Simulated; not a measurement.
Reactions of CH5FSiZn, SMILES `FC[SiH2][ZnH]`.

Calculated with an electronic-structure code (gas phase, PBE0-D4/def2-TZVP geometries, no zero-point term in ΔE). CBS: MP2 limit from def2 TZ/QZ plus the TZ coupled-cluster correction, frozen cores. This one scheme is used for every species. Functionals use def2-TZVPP. def2 core potentials past Kr. For I outer-core shells are correlated without core-valence functions, which leaves a few kJ/mol of doubt a bond. Scalar relativity is left out up to krypton. Each species was taken in one conformer, which may not be the lowest.

```json
{"reaction": "`FC[SiH2][ZnH]` → `[F][Zn][CH2][SiH3]`", "HF/CBS(def2) (kJ/mol)": "-174", "r2SCAN-D4 (kJ/mol)": "-171", "CCSD(T)/CBS(def2) (kJ/mol)": "-186"}
{"reaction": "`FC[SiH2][ZnH]` + `C[SiH2]N` → `C[SiH2][NH][ZnH]` + `FC[SiH3]`", "HF/CBS(def2) (kJ/mol)": "-21", "r2SCAN-D4 (kJ/mol)": "-17", "CCSD(T)/CBS(def2) (kJ/mol)": "-22"}
{"reaction": "`FC[SiH2][ZnH]` + HI → `FC[SiH2]I` + `[ZnH2]`", "HF/CBS(def2) (kJ/mol)": "-70", "r2SCAN-D4 (kJ/mol)": "-62", "CCSD(T)/CBS(def2) (kJ/mol)": "-63"}
{"reaction": "`FC[SiH2][ZnH]` + `C[SiH](F)CF` → `FC[SiH2]CF` + `C[SiH](F)[ZnH]`", "HF/CBS(def2) (kJ/mol)": "23", "r2SCAN-D4 (kJ/mol)": "23", "CCSD(T)/CBS(def2) (kJ/mol)": "24"}
{"reaction": "`FC[SiH2][ZnH]` + `C[SiH2]O` → `O[SiH2][SiH2][ZnH]` + `CCF`", "HF/CBS(def2) (kJ/mol)": "10", "r2SCAN-D4 (kJ/mol)": "3", "CCSD(T)/CBS(def2) (kJ/mol)": "7"}
{"reaction": "`FC[SiH2][ZnH]` + `CC(F)[SiH3]` → `C[SiH2]CF` + `F[CH]([SiH3])[ZnH]`", "HF/CBS(def2) (kJ/mol)": "22", "r2SCAN-D4 (kJ/mol)": "11", "CCSD(T)/CBS(def2) (kJ/mol)": "12"}
{"reaction": "`FC[SiH2][ZnH]` + CH₄ → `[CH3][ZnH]` + `FC[SiH3]`", "HF/CBS(def2) (kJ/mol)": "44", "r2SCAN-D4 (kJ/mol)": "47", "CCSD(T)/CBS(def2) (kJ/mol)": "42"}
{"reaction": "`FC[SiH2][ZnH]` + `CBOC` → `CO[SiH2]CF` + `C[BH][ZnH]`", "HF/CBS(def2) (kJ/mol)": "105", "r2SCAN-D4 (kJ/mol)": "117", "CCSD(T)/CBS(def2) (kJ/mol)": "112"}
{"reaction": "`FC[SiH2][ZnH]` + `B[SiH2]Cl` → `Cl[SiH2][ZnH]` + `B[SiH2]CF`", "HF/CBS(def2) (kJ/mol)": "5", "r2SCAN-D4 (kJ/mol)": "6", "CCSD(T)/CBS(def2) (kJ/mol)": "6"}
{"reaction": "`FC[SiH2][ZnH]` + `BCBC` → `BC[SiH2]CF` + `C[BH][ZnH]`", "HF/CBS(def2) (kJ/mol)": "60", "r2SCAN-D4 (kJ/mol)": "59", "CCSD(T)/CBS(def2) (kJ/mol)": "56"}
```

Largest T1 diagnostic: 0.016, for `[ZnH2]`.

Wall times of runs on species here (2 to 13 atoms): PBE0-D4/def2-TZVPP single point (27 runs), 0.25 to 7 s each; r2SCAN-D4/def2-TZVPP single point (27 runs), 0.6 to 7.5 s each; PBE0-D4/def2-TZVP relaxation (27 runs), 0.85 to 87 s each; PBE0-D4/def2-TZVP vibrational analysis (21 runs), 1.7 s to 3.3 min each; CCSD(T)/def2-TZVPP single point (17 runs), 0.55 s to 8.8 min each. They ran on 2 to 4 threads of various AMD EPYC, Arm Neoverse and Intel Xeon processors (where recorded). Some hosts were shared, so the times are rough. The program was a development build.
